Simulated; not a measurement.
Ionisation ladder of cadmium, from Cd to Cd21+. Each ion is in the ground configuration listed by NIST, and IE = E(next ion) - E(this ion). Method: scalar-relativistic Kohn-Sham, LDA (Slater exchange, VWN5 correlation), spin-polarised, spherical densities, finite nucleus; open shells are filled with parallel spins first (spin-orbit coupling, left out, can overturn this in heavy ions); Fermi nuclear charge, rms radius 4.6087 fm; computed with a radial shooting solver on a logarithmic mesh with Libxc functionals.

species	configuration	IE, Delta-SCF (eV)	-e(HOMO) (eV)	HOMO	IE, NIST (eV)	kind	error (eV)
Cd	[Kr] 4d10 5s2	9.413	5.955	5s	8.994	exp.	+0.419
Cd+	[Kr] 4d10 5s1	17.723	13.809	5s up	16.908	exp.	+0.814
Cd2+	[Kr] 4d10	38.085	30.716	4d	37.47	exp.	+0.617
Cd3+	[Kr] 4d9	53.689	45.689	4d down	51	theory	+2.689
Cd4+	[Kr] 4d8	70.427	61.893	4d down	68	theory	+2.527
Cd5+	[Kr] 4d7	88.139	79.146	4d down	87	theory	+1.139
Cd6+	[Kr] 4d6	106.70	97.304	4d down	105	theory	+1.7
Cd7+	[Kr] 4d5	131.38	121.25	4d up	130	theory	+1.3
Cd8+	[Kr] 4d4	152.20	141.69	4d up	150	theory	+2.2
Cd9+	[Kr] 4d3	173.73	162.88	4d up	173	theory	+0.7
Cd10+	[Kr] 4d2	195.94	184.77	4d up	195	theory	+0.9
Cd11+	[Kr] 4d1	218.76	207.29	4d up	218	theory	+0.8
Cd12+	[Kr]	308.35	295.81	4p	305	theory	+3.4
Cd13+	[Ar] 3d10 4s2 4p5	333.78	321.14	4p down	329	theory	+4.8
Cd14+	[Ar] 3d10 4s2 4p4	359.26	346.64	4p down	358	theory	+1.3
Cd15+	[Ar] 3d10 4s2 4p3	391.82	378.48	4p up	385	theory	+6.8
Cd16+	[Ar] 3d10 4s2 4p2	418.83	405.42	4p up	421	theory	-2.2
Cd17+	[Ar] 3d10 4s2 4p1	445.80	432.47	4p up	452.6	semi-emp.	-6.8
Cd18+	[Ar] 3d10 4s2	518.67	505.41	4s	513	theory	+5.7
Cd19+	[Ar] 3d10 4s1	549.60	536.31	4s up	546.2	semi-emp.	+3.4
Cd20+	[Ar] 3d10	965.76	933.54	3d	963	theory	+2.8
Cd21+	[Ar] 3d9	1031.7	998.77	3d down	1026	theory	+5.7

Reference values: NIST Atomic Spectra Database (exp. = measured, semi-emp. = semi-empirical, theory = theoretical value adopted there). Errors are taken from the NIST values before rounding. The ionisation energy per charge of the ion left behind rises most, in proportion, at Cd20+ ([Ar] 3d10), from 27.480 to 45.989 eV. Against the entries that are not theoretical the mean signed error is +2.0 % and the largest +4.8 %. Open shells are spherical and high-spin; term and fine-structure splittings are not resolved.

Run times: 23 timed runs behind this took 0.13 to 0.21 s of wall time each (median 0.17 s), on one thread (processor not recorded).
